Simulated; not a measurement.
Fm XXXIX, 62 electrons, occupied as [Kr] 4d10 4f13 5s2 5f1 (not the ground configuration). Method: Dirac Kohn-Sham, PBEsol, spin-unpolarised, spherical densities, finite nucleus; open shells fill j = l - 1/2 first; Fermi nuclear charge, rms radius 5.89 fm (estimated from 0.836 A^(1/3) + 0.57 fm); computed with a radial shooting solver on a logarithmic mesh with Libxc functionals.

Normalised radial functions P(r) = r R(r) (large component), r in bohr:

r            4p3/2    5s1/2    5f5/2
0.0008493   0.0064   0.2055   0.0000
0.001097    0.0103   0.2373   0.0000
0.001429    0.0165   0.2720   0.0000
0.00186     0.0264   0.3071   0.0000
0.002422    0.0419   0.3395   0.0000
0.003154    0.0659   0.3646   0.0000
0.004107    0.1025   0.3754   0.0000
0.005305    0.1551   0.3636   0.0001
0.006908    0.2330   0.3173   0.0002
0.008995    0.3407   0.2252   0.0004
0.01171     0.4805   0.0800   0.0009
0.01525     0.6449  -0.1137   0.0023
0.01986     0.8071  -0.3280   0.0056
0.02565     0.9091  -0.4983   0.0129
0.0334      0.8709  -0.5453   0.0298
0.04349     0.5895  -0.3707   0.0655
0.05664     0.0233   0.0423   0.1362
0.07375    -0.7047   0.5384   0.2630
0.09603    -1.2360   0.7728   0.4610
0.124      -1.1169   0.4356   0.7046
0.1615     -0.1483  -0.4105   0.9230
0.2103      1.2223  -1.0566   0.9378
0.2739      2.0734  -0.6914   0.5654
0.3566      1.8823   0.5878  -0.2110
0.4606      1.0818   1.6135  -1.0556
0.5998      0.3694   1.5551  -1.4871
0.781       0.0684   0.7705  -1.1895
1.017       0.0059   0.1920  -0.5479
1.324       0.0002   0.0210  -0.1306
1.724       0.0000   0.0008  -0.0136

4p3/2: eigenvalue -2562.5 eV, 2 radial nodes at r = 0.0571, 0.166 bohr, <r> = 0.308 bohr, 90 % of the charge inside 0.444 bohr. 5s1/2: eigenvalue -1554.2 eV, 4 radial nodes at r = 0.0132, 0.0554, 0.143, 0.319 bohr, <r> = 0.518 bohr, 90 % of the charge inside 0.722 bohr. 5f5/2: eigenvalue -1020.7 eV, 1 radial node at r = 0.335 bohr, <r> = 0.617 bohr, 90 % of the charge inside 0.887 bohr.

The run behind this took 0.19 s of wall time on one thread (processor not recorded).
